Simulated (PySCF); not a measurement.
Geometries of 2 isomers of C4H5BS, from PBE0-D3(BJ)/def2-SVP geometry optimisation, gas phase in PySCF 2.14.0. One conformer each, no zero-point energy, no frequencies.

Task: Which is lower in electronic energy at this level?
A.
```xyz
11
angstrom
B      1.920   -0.203    0.046
C      0.412    0.056   -0.019
C     -0.640   -0.885    0.255
C     -1.892   -0.362    0.106
S     -1.826    1.295   -0.374
C     -0.123    1.287   -0.373
H      2.346   -1.294    0.351
H      2.696    0.689   -0.211
H     -0.455   -1.918    0.553
H     -2.855   -0.850    0.248
H      0.429    2.190   -0.634
```
B.
```xyz
11
angstrom
B      2.229    0.146   -0.009
C      0.710    0.175   -0.076
C     -0.187   -0.889   -0.028
C     -1.540   -0.503   -0.118
C     -1.676    0.867   -0.236
S     -0.173    1.662   -0.237
H      2.790   -0.919    0.101
H      2.874    1.167   -0.064
H      0.152   -1.922    0.071
H     -2.386   -1.190   -0.098
H     -2.605    1.431   -0.323
```

Result: B. That is `Bc1cccs1`, 4.1 kcal/mol below the other.

```tsv
SMILES	atoms numbered as above	E (Eh)	relative (kcal/mol)	relative (kJ/mol)	dipole (D)
Bc1cccs1	[BH2:1][c:2]1[cH:3][cH:4][cH:5][s:6]1	-577.84571	0.0	0.0	2.13
Bc1ccsc1	[BH2:1][c:2]1[cH:3][cH:4][s:5][cH:6]1	-577.83921	4.1	17.1	1.40
```

Of two timed runs behind this (PBE0-D3(BJ)/def2-SVP geometry optimisation; inputs of 11 atoms), the shorter took 19 s of wall time and the longer 25 s, on one thread of Arm Neoverse V2 (where recorded). Some hosts were shared with other jobs.
